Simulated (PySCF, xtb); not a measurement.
In(OH)(OMe)(NH2) (CH6InNO2), SMILES C[O][In]([NH2])[OH]. The values are those of a single conformer.

Harmonic wavenumbers (cm⁻¹) from xtb 6.7.1 with GFN2-xTB at its own minimum, in rising order: 53, 69, 79, 103, 119, 134, 223, 265, 353, 415, 452, 667, 690, 706, 1032, 1124, 1131, 1400, 1456, 1462, 1468, 2894, 2910, 2925, 3343, 3380, 3648.

Task: What does PBE-D3(BJ)/def2-SVP (PySCF) give at its own minimum? (An estimate is asked for; the answer gives what the named calculation found.)

Result: 41, 74, 83, 109, 135, 172, 226, 240, 482, 519, 567, 623, 798, 830, 1082, 1128, 1144, 1409, 1418, 1429, 1483, 2887, 2951, 2979, 3397, 3498, 3703. Paired by order, the mean absolute difference is 45 cm⁻¹ and the zero-point energies are 46.5 and 47.8 kcal/mol.
